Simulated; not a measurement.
The actinium ion Ac77+, configuration [Ne] 3s2.

Calculated with a radial shooting solver on a logarithmic mesh with Libxc functionals: scalar-relativistic Kohn-Sham, LDA (Slater exchange, VWN5 correlation), spin-polarised, spherical densities, finite nucleus; Fermi nuclear charge, rms radius 5.6697 fm.

Energy parts (eV):
| part | energy |
|---|---|
| total | -477932.38 |
| kinetic | 582171.61 |
| electron-nucleus | -1087915.19 |
| Hartree | 32493.54 |
| exchange-correlation | -4682.34 |

Orbitals (lengths in bohr, moments of r in powers of bohr; r(max) is where P^2 peaks; r(90%) holds 90 % of the orbital's charge):
| orbital | occ. | eigenvalue (eV) | r(max) | <r> | r(90%) | <1/r> |
|---|---|---|---|---|---|---|
| 1s | 2 | -114401.5 | 0.008623 | 0.01433 | 0.0264 | 115.6 |
| 2s | 2 | -26852.09 | 0.05051 | 0.05952 | 0.0926 | 27.59 |
| 2p | 6 | -23747.83 | 0.04263 | 0.05474 | 0.0892 | 23.45 |
| 3s | 2 | -10996.43 | 0.1366 | 0.1438 | 0.209 | 11.09 |

The highest occupied level is 3s at -10996.4 eV. The density falls to 0.001 e/bohr^3 at r = 0.42 bohr. For comparison, the ionisation energy in NIST's Atomic Spectra Database is 11030 eV (theoretical). In exact Kohn-Sham theory the highest level is minus the ionisation energy, but local and semilocal functionals leave it too shallow, through self-interaction and a potential that decays too fast; potentials with the right tail come closer. Summed over all electrons, <r^2> = 0.07814 bohr^2, which gives a Langevin (diamagnetic) susceptibility term of -0.0619 x 10^-6 cm^3/mol. The electron density at the nucleus is 5.285e+06 e/bohr^3 (large components only).

Beside tabulated values, note that scalar-relativistic runs lack spin-orbit coupling.

Time and hardware: the calculation behind this needed 0.08 s (wall time) on one thread (processor not recorded).
